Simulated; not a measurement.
The numbers below are computed, except where a source is named.
Polarisability of the neptunium ion Np2+, [Rn] 5f5, at imaginary frequency. Code: a radial shooting solver on a logarithmic mesh with Libxc functionals. Model: scalar-relativistic Kohn-Sham, LDA (Slater exchange, Perdew-Wang correlation), spin-polarised, spherical densities, finite nucleus; open shells are filled with parallel spins first (spin-orbit coupling, left out, can overturn this in heavy ions); Fermi nuclear charge, rms radius 5.7436 fm. Response by self-consistent Sternheimer equations with the Hartree and adiabatic LDA kernel, the relativistic mass of each level held fixed and spin-orbit coupling left out.

| w (hartree) | alpha1(iw) (bohr^3) |
|---|---|
| 0.00266 | 19.59 |
| 0.0143 | 19.33 |
| 0.0360 | 18.10 |
| 0.0697 | 15.67 |
| 0.118 | 13.18 |
| 0.186 | 11.44 |
| 0.280 | 10.23 |
| 0.413 | 9.110 |
| 0.605 | 7.768 |
| 0.892 | 6.095 |
| 1.35 | 4.247 |
| 2.12 | 2.557 |
| 3.59 | 1.285 |
| 6.94 | 0.4859 |
| 17.5 | 0.1102 |

Static values: alpha1 = 19.60 bohr^3 (2.905 angstrom^3; uncoupled 58.29).

The run behind this took 5.1 s of wall time on one thread (processor not recorded).
